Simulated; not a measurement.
**Cost against result**

Saddle point of CH6BNS, singlet (CH₆BNS ([CH3][NH][BH][SH]) → CH₄BN ([BH][N][CH3]) + H₂S; bonds formed: S2–H5; bonds broken: B1–S2, N3–H5), PBE0-D4/def2-TZVP structure:

```
10
angstrom
B 0.1465 -0.9818 -0.0619
S 1.5330 -1.1547 -1.5485
N -0.1435 0.3154 -0.1292
C -1.1011 1.0106 0.6835
H 1.1359 0.1885 -1.3587
H -0.1292 -1.9894 0.5144
H 2.6510 -1.0609 -0.8043
H -0.6109 1.8153 1.2428
H -1.8602 1.4877 0.0538
H -1.6215 0.3694 1.4080
```

Barriers are electronic and count from the start structure reached by relaxing down the imaginary mode.

Program: an electronic-structure code. Basis: as named in each row. Cores are frozen in the correlated methods. B3LYP uses VWN-RPA correlation. Extrapolation: Hartree–Fock as exp(−7.88 √X), correlation as X^−2.97.

Times are rough, for one single point on 4 threads of a shared host (Arm Neoverse V1).

The estimate by CCSD(T) at an estimated basis limit (MP2 extrapolated from triple and quadruple zeta, plus CCSD(T) − MP2 in triple zeta) is 65.54 kcal/mol.

```tsv
method	basis	time (s)	barrier (kcal/mol)	method less estimate
HF	STO-3G	under 1	94.22	28.68
PBE-D4	STO-3G	under 1	65.36	-0.18
SPW92	def2-SVP	under 1	58.84	-6.70
B3LYP-D4	6-31G	under 1	74.50	8.96
PBE-D4	def2-SVP	under 1	59.63	-5.91
PBE0-D4	def2-SVP	under 1	65.44	-0.10
SPW92	def2-TZVPP	1	58.48	-7.06
PBE-D4	def2-TZVPP	2	59.33	-6.21
BLYP-D4	def2-TZVPP	2	59.79	-5.75
B3LYP-D4	def2-TZVPP	2	64.49	-1.05
CCSD(T)	def2-SVP	2	65.64	0.10
BHLYP-D4	def2-TZVPP	2	70.70	5.16
CAM-B3LYP-D4	def2-TZVPP	3	67.09	1.55
PBE0-D4	def2-TZVPP	3	64.94	-0.60
wB97M-V	def2-SVP	3	66.01	0.47
r2SCAN-D4	def2-TZVPP	4	63.50	-2.04
r2SCAN0-D4	def2-TZVPP	4	67.29	1.75
B2PLYP	def2-TZVPP	4	65.05	-0.49
PBE-QIDH	def2-TZVPP	4	67.45	1.91
RPA on PBE	def2-TZVPP	5	64.26	-1.28
wB97X-V	def2-TZVPP	6	67.76	2.22
wB97M-V	def2-TZVPP	6	65.95	0.41
B97M-V	def2-TZVPP	7	65.84	0.30
MP2	def2-QZVPP	17	64.78	-0.76
CCSD(T)	def2-TZVPP	62	65.58	0.04
```

All methods are single points on the PBE0-D4 structures.

The T1 diagnostic stays at or below 0.015.

Labels in which every atom is bracketed show which atoms are joined, not bond orders.
